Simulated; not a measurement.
Excited configurations of Pu2+: one electron is placed in a higher orbital outside [Rn] 5f5. The ground configuration is [Rn] 5f6. All-electron calculation, scalar-relativistic Kohn-Sham, LDA (Slater exchange, Perdew-Wang correlation), spin-polarised, spherical densities, finite nucleus; open shells are filled with parallel spins first (spin-orbit coupling, left out, can overturn this in heavy ions); Fermi nuclear charge, rms radius 5.8948 fm. Program: a radial shooting solver on a logarithmic mesh with Libxc functionals. Excitation = E - E(ground); binding = E(ion) - E, where the ion is the core of charge +3; n* = 3/sqrt(2 binding) in atomic units, and the quantum defect is n - n*.

outer orbital  excitation (eV)  binding (eV)     n*  quantum defect  eigenvalue (eV)  <r> (bohr)
6d                       3.718        19.246  2.522           3.478          -15.209       2.618
6f                      15.008         7.956  3.923           2.077           -6.408       5.751
7s                       2.970        19.994  2.475           4.525          -16.981       3.312
7p                       8.487        14.477  2.908           4.092          -12.246       4.180
7d                      13.753         9.211  3.646           3.354           -7.768       6.004
7f                      17.730         5.234  4.837           2.163           -4.385       10.03

The Delta-SCF ionisation energy is 22.964 eV (NIST Atomic Spectra Database: 21.1 eV, semi-empirical). Self-interaction in the functional shifts the binding energies and quantum defects, so they are the method's values and not measured ones. Open shells are spherical and high-spin; term and fine-structure splittings are not resolved. Spin-orbit splitting is averaged out at the scalar-relativistic level.

Cost: 8 timed runs behind this needed 0.31 to 0.36 s of wall time each (median 0.33 s), on one thread of Arm Neoverse V2. The hosts were shared, so the times are rough.
